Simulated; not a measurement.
Reaction (cleavage of the Zn–B bond): `[BH2][Zn][CH2]C` + H–F → `C[CH2][Zn][F]` + BH₃

Program: an electronic-structure code. Geometries: PBE0-D4/def2-TZVP. ΔE: electronic, gas phase. CCSD(T)/CBS adds triple-zeta CCSD(T) − MP2 to the extrapolated MP2 energy (def2 sets, frozen cores). This one scheme is used for every species. Functionals use def2-TZVPP. Scalar relativity is left out up to krypton. Each species was taken in one conformer, which may not be the lowest.

```csv
level,ΔE (kJ/mol)
PBE-D4,-105.6
PBE0-D4,-104.8
MP2/def2-QZVPP,-117.8
SCS-MP2/def2-QZVPP,-123.6
```

Problem. What does CCSD(T)/CBS give? (Estimate.)

Solution. The calculation gave: -113.4 kJ/mol. The listed levels differ from it by 7.8, 8.6, -4.4, -10.2 kJ/mol.

Largest T1 diagnostic among the species: 0.015.

In def2-TZVPP, CCSD(T) changes the Hartree–Fock value by +26.0 kJ/mol (the triples alone add +2.7 kJ/mol) and MP2 by +22.0 kJ/mol.

Wall-clock times of runs on species here: PBE0-D4/def2-TZVP relaxation (4 runs), 0.76 to 50 s each. They ran on 2 to 4 threads of Arm Neoverse V1 or Arm Neoverse V2 (where recorded). Some shared hosts; development build.
